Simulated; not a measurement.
Consider the redistribution: `B[C](F)(Cl)[GeH3]` + `CO[SiH](Cl)Cl` → `Cl[SiH](Cl)[O][GeH3]` + `BC(C)(F)Cl`.

Calculated with an electronic-structure code (gas phase, PBE0-D4/def2-TZVP geometries, no zero-point term in ΔE). CBS: MP2 limit from def2 TZ/QZ plus the TZ coupled-cluster correction, frozen cores. Functionals use def2-TZVPP. B3LYP here is the variant with VWN-RPA as its local correlation; programs differ in this. For Ge outer-core shells are correlated without core-valence functions, which leaves a few kJ/mol of doubt a bond. Scalar relativity is left out up to krypton. Each species was taken in one conformer, which may not be the lowest. Close contacts that the SMILES don't draw, and that count in the energies: Cl···B 2.11 Å in `B[C](F)(Cl)[GeH3]`; Cl···B 2.08 Å in `BC(C)(F)Cl`.

`B[C](F)(Cl)[GeH3]`:

Z-matrix (Å, degrees):
```
B
Cl 1 2.112
C 1 1.555 2 60.1
H 1 1.192 2 108.2 3 -112.3
H 1 1.192 2 106.5 3 113.7
F 3 1.347 1 118.5 2 -103.2
Ge 3 1.981 1 125.6 2 101.7
H 7 1.533 3 108.7 1 -150.2
H 7 1.535 3 106.7 1 90.4
H 7 1.530 3 107.6 1 -29.1
```

`CO[SiH](Cl)Cl`:

Z-matrix (Å, degrees):
```
C
O 1 1.415
H 1 1.093 2 110.8
H 1 1.093 2 110.9 3 121.5
H 1 1.090 2 107.7 3 -119.3
Si 2 1.613 1 126.6 3 -61.7
Cl 6 2.044 2 110.8 1 59.6
Cl 6 2.044 2 110.8 1 -59.5
H 6 1.467 2 107.9 1 -180.0
```

`Cl[SiH](Cl)[O][GeH3]`:

Z-matrix (Å, degrees):
```
Si
Cl 1 2.045
O 1 1.603 2 110.8
Cl 1 2.048 2 107.4 3 120.8
H 1 1.469 2 108.9 3 -121.4
Ge 3 1.792 1 135.2 2 67.3
H 6 1.532 3 106.7 1 93.6
H 6 1.531 3 104.8 1 -147.2
H 6 1.534 3 108.2 1 -27.1
```

`BC(C)(F)Cl`:

Cartesian coordinates in Å:
```
B -0.275 0.960 1.081
C -0.076 -0.358 0.283
C 0.006 -0.506 -1.195
F -0.393 -1.521 0.863
Cl 1.659 0.192 0.976
H -0.278 1.984 0.470
H -0.646 0.882 2.209
H 0.384 0.407 -1.650
H 0.629 -1.355 -1.478
H -1.011 -0.685 -1.559
```

CCSD(T)/CBS gives -141.0 kJ/mol.

Another level gave -146.7 kJ/mol. Which?
A. SCS-MP2/def2-TZVPP
B. PBE-D4/def2-TZVPP
C. HF/def2-TZVPP
D. B3LYP-D4/def2-TZVPP

A. SCS-MP2/def2-TZVPP -146.7, HF/def2-TZVPP -155.7, B3LYP-D4 -139.0, PBE-D4 -131.7 kJ/mol.

Largest T1 diagnostic among the species: 0.013.

From PBE to PBE0 (25 % exact exchange), in def2-TZVPP and without D4, ΔE moves by −6.8 kJ/mol. In def2-TZVPP, CCSD(T) changes the Hartree–Fock value by +13.5 kJ/mol (the triples alone add +1.4 kJ/mol) and MP2 changes it by +7.9 kJ/mol.

CCSD(T)/CBS has its own doubt, a few kJ/mol and more with outer-core shells, so smaller differences from it don't rank the levels.

Wall-clock times of runs on species here (9 to 10 atoms): PBE-D4/def2-TZVPP single point (4 runs), 2.2 to 3 s each; PBE0-D4/def2-TZVPP single point (4 runs), 2.4 to 4.2 s each; B3LYP-D4/def2-TZVPP single point (4 runs), 3.7 to 6.5 s each; PBE0-D4/def2-TZVP relaxation (4 runs), 27 to 43 s each; PBE0-D4/def2-TZVP vibrational analysis (3 runs), 2.3 to 2.5 min each; CCSD(T)/def2-TZVPP single point (4 runs), 1.9 to 4.5 min each. They ran on 4 threads of various AMD EPYC and Arm Neoverse processors (where recorded). Some hosts were shared with other jobs. The program was a development build.
